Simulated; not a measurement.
Values are calculated unless marked as measured or tabulated.
Species: Pm LV. Configuration: [He] 2s2 2p3.

Level of theory: Dirac Kohn-Sham, OLYP, spin-unpolarised, spherical densities, finite nucleus; open shells fill j = l - 1/2 first; Fermi nuclear charge, rms radius 4.962 fm (a radial shooting solver on a logarithmic mesh with Libxc functionals).

Energy parts (hartree):
total: -6101.4467
kinetic: 6809.4446
electron-nucleus: -13189.4342
Hartree: 358.8111
exchange-correlation: -80.2682

Orbitals (lengths in bohr, moments of r in powers of bohr; <r^-3> diverges for s and p1/2; r(90%) holds 90 % of the orbital's charge):
orbital  occ.  eigenvalue (hartree)  <r^-3>  r(90%)      <r>      <r^2>
1s1/2       2             -1835.194       -  0.0417  0.02313  0.0007278
2s1/2       2             -429.1447       -   0.147  0.09501    0.01067
2p1/2       2             -419.9284       -   0.129  0.07908   0.007666
2p3/2       1             -397.4291    9174   0.137  0.08506   0.008741

The highest occupied level is 2p3/2 at -10814.6 eV. The density falls to 0.001 e/bohr^3 at r = 0.36 bohr. For comparison, the ionisation energy in NIST's Atomic Spectra Database is 10942 eV (theoretical). In exact Kohn-Sham theory the highest level is minus the ionisation energy, but local and semilocal functionals leave it too shallow, through self-interaction and a potential that decays too fast; potentials with the right tail come closer. Summed over all electrons, <r^2> = 0.04686 bohr^2, which gives a Langevin (diamagnetic) susceptibility term of -0.0371 x 10^-6 cm^3/mol.

Beside tabulated values, note that spin-unpolarised runs miss the spin-polarisation part of the exchange energy of open shells.

The calculation behind this took 0.04 s of wall time on one thread (processor not recorded).
